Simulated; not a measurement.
Results of a calculation; reference values are marked as such.
Initial-state core-level shifts of neutral tennessine when its valence configuration changes from [Rn] 5f14 6d10 7s2 7p5. Level of theory: scalar-relativistic Kohn-Sham, PBE, spin-polarised, spherical densities, point nucleus; open shells are filled with parallel spins first (spin-orbit coupling, left out, can overturn this in heavy ions) (a radial shooting solver on a logarithmic mesh with Libxc functionals). Shifts are changes of the shell-averaged eigenvalues in eV (positive: less bound).

| valence | 2p | 4f | 5s | 5d |
|---|---|---|---|---|
| 5f14 6d10 7s1.5 7p5.5 | -1.200 | -1.211 | -1.208 | -1.198 |
| 5f14 6d9.5 7s1.5 7p6 | -3.759 | -3.699 | -3.659 | -3.622 |
| 5f14 6d10 7s1 7p6 | -2.382 | -2.405 | -2.400 | -2.379 |
| 5f13.5 6d10 7s2 7p5.5 | -7.992 | -8.182 | -7.595 | -6.796 |
| 5f13.5 6d10 7s1.5 7p6 | -9.177 | -9.378 | -8.788 | -7.978 |

Run times: 6 timed runs behind this needed 0.54 to 0.57 s of wall time each (median 0.56 s), on one thread (processor not recorded).
